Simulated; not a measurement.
All-electron atom: Ir3+ in [Kr] 4d10 4f14 5s1 5p6 5d7 (not the ground configuration).

Calculated with a radial shooting solver on a logarithmic mesh with Libxc functionals: Dirac Kohn-Sham, PBEsol, spin-unpolarised, spherical densities, point nucleus; open shells fill j = l - 1/2 first.

Energy parts (eV):
total: -485654.41
kinetic: 553555.03
electron-nucleus: -1216621.60
Hartree: 186735.23
exchange-correlation: -9323.07

Orbitals (lengths in bohr, moments of r in powers of bohr):
orbital  occ.  eigenvalue (eV)   <1/r>
1s1/2       2        -76031.20   92.23
2s1/2       2        -13320.34   22.57
2p1/2       2        -12761.12   22.52
2p3/2       4        -11134.14   18.58
3s1/2       2        -3142.572   8.284
3p1/2       2        -2892.208   8.197
3p3/2       4        -2536.001   7.173
3d3/2       4        -2118.160   7.071
3d5/2       6        -2041.171   6.834
4s1/2       2        -698.3652   3.496
4p1/2       2        -592.7957   3.386
4p3/2       4        -508.4456   3.030
4d3/2       4        -335.4442   2.823
4d5/2       6        -319.7797   2.740
5s1/2       1        -132.0506   1.405
4f5/2       6         -99.5469   2.339
5p1/2       2         -98.4875   1.281
4f7/2       8         -96.4107   2.306
5p3/2       4         -84.3868   1.155
5d3/2       4         -39.1413  0.8720
5d5/2       3         -37.6042  0.8448
6s1/2       0         -31.7831  0.5440
6p1/2       0         -24.1478  0.4667
6p3/2       0         -22.1976  0.4315

The highest occupied level is 5d5/2 at -37.604 eV. The density falls to 0.001 e/bohr^3 at r = 3.35 bohr. Summed over all electrons, <r^2> = 37.91 bohr^2, which gives a Langevin (diamagnetic) susceptibility term of -30 x 10^-6 cm^3/mol.

The run behind this needed 0.27 s of wall time on one thread of Arm Neoverse N1. The host was shared with other jobs.
